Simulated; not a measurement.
`c1cc2sc(-c3cc4sc(-c5cc6sc(-c7cc8sc(-c9cc%10sc(-c%11cc%12sc(-c%13cc%14sc(-c%15cc%16sccc%16s%15)cc%14s%13)cc%12s%11)cc%10s9)cc8s7)cc6s5)cc4s3)cc2s1`. Total charge 0; singlet. Geometry PBE-D4/def2-SVP; atoms count from 1.

Cartesian coordinates in Å:
```
C 16.565 -7.612 14.908
C 16.740 -6.674 13.908
C 15.516 -6.425 13.225
S 15.023 -5.401 11.907
C 13.355 -5.985 12.018
C 12.358 -5.478 11.108
C 12.504 -4.518 10.105
C 11.290 -4.292 9.414
S 10.795 -3.269 8.095
C 9.139 -3.890 8.176
C 8.145 -3.405 7.256
C 8.275 -2.426 6.266
C 7.068 -2.236 5.555
S 6.560 -1.216 4.238
C 4.925 -1.895 4.284
C 3.927 -1.433 3.357
C 4.014 -0.400 2.419
C 2.813 -0.255 1.686
S 2.263 0.797 0.412
C 0.676 0.014 0.387
C -0.347 0.448 -0.528
C -1.601 -0.135 -0.741
C -2.346 0.568 -1.712
S -3.923 0.378 -2.423
C -3.688 1.809 -3.438
C -4.728 2.233 -4.340
C -4.684 3.263 -5.285
C -5.906 3.384 -5.985
S -6.508 4.422 -7.247
C -8.071 3.591 -7.250
C -9.118 3.998 -8.151
C -10.445 3.557 -8.171
C -11.184 4.169 -9.208
S -12.831 4.072 -9.767
C -12.514 5.256 -11.044
C -13.576 5.638 -11.940
C -14.886 5.160 -11.985
C -15.637 5.781 -13.015
S -17.273 5.654 -13.601
C -16.966 6.863 -14.823
C -15.674 7.353 -14.798
C -14.916 6.733 -13.764
S -13.281 6.865 -13.182
C -11.190 5.701 -11.023
C -10.446 5.085 -9.989
S -8.799 5.176 -9.433
C -8.114 2.563 -6.302
C -6.897 2.455 -5.594
S -6.301 1.421 -4.326
C -2.434 2.393 -3.230
C -1.685 1.690 -2.260
S -0.108 1.878 -1.544
C 0.592 -1.019 1.327
C 1.796 -1.166 2.051
S 2.344 -2.225 3.320
C 4.796 -2.870 5.278
C 6.004 -3.058 5.987
S 6.511 -4.086 7.298
C 8.993 -4.846 9.185
C 10.206 -5.069 9.877
S 10.702 -6.097 11.191
C 13.203 -6.929 13.033
C 14.424 -7.174 13.711
S 14.924 -8.198 15.028
H 17.322 -8.005 15.597
H 17.703 -6.196 13.685
H 13.456 -4.013 9.894
H 9.212 -1.884 6.081
H 4.913 0.216 2.290
H -1.941 -1.035 -0.213
H -3.795 3.884 -5.455
H -10.847 2.832 -7.452
H -15.266 4.391 -11.299
H -17.777 7.148 -15.504
H -15.300 8.117 -15.491
H -10.795 6.436 -11.737
H -8.990 1.920 -6.154
H -2.097 3.294 -3.758
H -0.310 -1.624 1.475
H 3.858 -3.407 5.470
H 8.041 -5.351 9.397
H 12.244 -7.412 13.263
```

Single mean-field runs in def2-SVP are fitted with def2-universal-jkfit.

Q: Estimate the Mulliken populations of the heavy atoms from the PBE0/def2-SVP orbitals of the program.

A: 
```
atom  charge (e)
  C1       -0.13
  C2        0.00
  C3       -0.08
  S4        0.14
  C5       -0.10
  C6       -0.10
  C7       -0.03
  C8       -0.06
  S9        0.15
 C10       -0.10
 C11       -0.10
 C12       -0.03
 C13       -0.06
 S14        0.15
 C15       -0.10
 C16       -0.10
 C17       -0.03
 C18       -0.06
 S19        0.15
 C20       -0.11
 C21       -0.11
 C22       -0.02
 C23       -0.06
 S24        0.15
 C25       -0.10
 C26       -0.11
 C27       -0.02
 C28       -0.06
 S29        0.15
 C30       -0.11
 C31       -0.11
 C32       -0.02
 C33       -0.06
 S34        0.14
 C35       -0.10
 C36       -0.10
 C37       -0.03
 C38       -0.09
 S39        0.13
 C40       -0.13
 C41        0.00
 C42       -0.08
 S43        0.14
 C44       -0.03
 C45       -0.06
 S46        0.15
 C47       -0.02
 C48       -0.06
 S49        0.15
 C50       -0.02
 C51       -0.06
 S52        0.15
 C53       -0.02
 C54       -0.06
 S55        0.14
 C56       -0.03
 C57       -0.06
 S58        0.15
 C59       -0.03
 C60       -0.06
 S61        0.15
 C62       -0.03
 C63       -0.09
 S64        0.13
```
Mulliken values depend strongly on the basis.

Q: And the Mayer bond orders between heavy atoms (over 0.3, the first 40 of 79)?

A: C1–C2 1.57 (1.38 Å); C1–S64 1.15 (1.75 Å); C2–C3 1.27 (1.42 Å); C3–S4 1.08 (1.74 Å); C3–C63 1.40 (1.41 Å); S4–C5 1.10 (1.77 Å); C5–C6 1.20 (1.44 Å); C5–C62 1.50 (1.39 Å); C6–C7 1.49 (1.40 Å); C6–S61 1.10 (1.77 Å); C7–C8 1.30 (1.41 Å); C8–S9 1.08 (1.74 Å); C8–C60 1.40 (1.41 Å); S9–C10 1.10 (1.77 Å); C10–C11 1.21 (1.44 Å); C10–C59 1.48 (1.40 Å); C11–C12 1.48 (1.40 Å); C11–S58 1.10 (1.77 Å); C12–C13 1.30 (1.41 Å); C13–S14 1.08 (1.74 Å); C13–C57 1.39 (1.41 Å); S14–C15 1.10 (1.77 Å); C15–C16 1.22 (1.44 Å); C15–C56 1.48 (1.40 Å); C16–C17 1.48 (1.40 Å); C16–S55 1.10 (1.77 Å); C17–C18 1.30 (1.41 Å); C18–S19 1.08 (1.74 Å); C18–C54 1.39 (1.41 Å); S19–C20 1.09 (1.77 Å); C20–C21 1.18 (1.44 Å); C20–C53 1.50 (1.40 Å); C21–C22 1.50 (1.40 Å); C21–S52 1.09 (1.77 Å); C22–C23 1.30 (1.41 Å); C23–S24 1.08 (1.74 Å); C23–C51 1.39 (1.41 Å); S24–C25 1.09 (1.77 Å); C25–C26 1.18 (1.44 Å); C25–C50 1.50 (1.40 Å).
